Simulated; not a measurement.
Bk, 97 electrons, occupied as [Rn] 5f9 7s1.5 7p0.5 (fractional occupations, a model configuration).

Calculated with a radial shooting solver on a logarithmic mesh with Libxc functionals: Dirac Kohn-Sham, PBE, spin-unpolarised, spherical densities, point nucleus; open shells fill j = l - 1/2 first.

Energy parts (eV):
part                       energy
total                  -877000.81
kinetic                1112279.17
electron-nucleus      -2299380.52
Hartree                 324501.95
exchange-correlation    -14401.40

Orbitals (lengths in bohr, moments of r in powers of bohr; <r^-3> diverges for s and p1/2; r(max) is where P^2 peaks):
orbital  occ.  eigenvalue (eV)   <1/r>  <r^-3>    r(max)
1s1/2       2        -132009.9   136.2       -  0.007332
2s1/2       2        -25159.61   34.81       -   0.04463
2p1/2       2        -24289.05   34.64       -   0.03137
2p3/2       4        -19286.48   24.24   42900   0.04098
3s1/2       2        -6456.033   12.56       -    0.1264
3p1/2       2        -6062.561   12.44       -    0.1167
3p3/2       4        -4893.693   9.677   10890    0.1356
3d3/2       4        -4288.568   9.581    1949    0.1039
3d5/2       6        -4059.259   9.058    1452    0.1088
4s1/2       2        -1694.189   5.385       -    0.2806
4p1/2       2        -1514.589   5.264       -    0.2762
4p3/2       4        -1201.760   4.319    2960    0.3123
4d3/2       4        -921.5180   4.144   502.9    0.2993
4d5/2       6        -865.1870   3.960   363.8    0.3094
4f5/2       6        -496.0857   3.712   92.79    0.2599
4f7/2       8        -480.7612   3.643   86.21    0.2643
5s1/2       2        -383.8505   2.425       -    0.5750
5p1/2       2        -311.5229   2.309       -    0.5887
5p3/2       4        -232.9239   1.951   739.7    0.6618
5d3/2       4        -128.0206   1.730   106.4    0.7054
5d5/2       6        -116.3494   1.658   75.54    0.7286
6s1/2       2         -54.6321   1.008       -     1.214
6p1/2       2         -33.5846  0.8885       -     1.321
6p3/2       4         -21.5140  0.7297   105.0     1.535
5f5/2       6          -4.6753   1.107   9.288    0.8905
7s1/2     1.5          -4.3295  0.3176       -     3.312
5f7/2       3          -3.2335   1.067   8.246    0.9095
7p1/2     0.5          -1.6242  0.2293       -     4.387
7p3/2       0          -1.0515  0.1884   4.945     5.275

The highest occupied level is 7p1/2 at -1.624 eV. Summed over all electrons, <r^2> = 99.93 bohr^2, which gives a Langevin (diamagnetic) susceptibility term of -79.1 x 10^-6 cm^3/mol.

Run time: the calculation behind this took 0.23 s (wall time) on one thread (processor not recorded).
